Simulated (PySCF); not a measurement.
Question: What does the PBE0-D3(BJ)/def2-SVP structure of `C#CBBr` look like in three dimensions?

Answer: 
```xyz
6
C2H2BBr angstrom
C      1.6615   -0.0577   -0.0291
C      0.4470    0.0454   -0.0035
B     -1.0536    0.1983    0.0268
Br    -2.1718   -1.3316   -0.1410
H      2.7332   -0.1507   -0.0523
H     -1.5925    1.2658    0.1540
```

Orientation and origin are arbitrary. Atoms count from 1 in this order. B3 (three-coordinate boron) is planar (angles 122.5°, 120.1° and 117.4°, sum 360.0°, 0.00 Å off the plane of its three neighbours). The 4 heavy atoms lie in one plane (0.001 Å rms).

Bonds between heavy atoms (Å): C1≡C2 1.219, C2–B3 1.509, B3–Br4 1.902.

Level of theory: PBE0-D3(BJ)/def2-SVP geometry optimisation, gas phase in PySCF.

Point group: Cs (every atom within 0.08 Å of its image). Not checked by PBE0-D3(BJ)/def2-SVP frequencies.

On one thread of an Arm Neoverse V2, no GPU, on a shared host, this took 15 s wall and 0.35 GiB of memory at its peak. These figures are those of the optimisation.
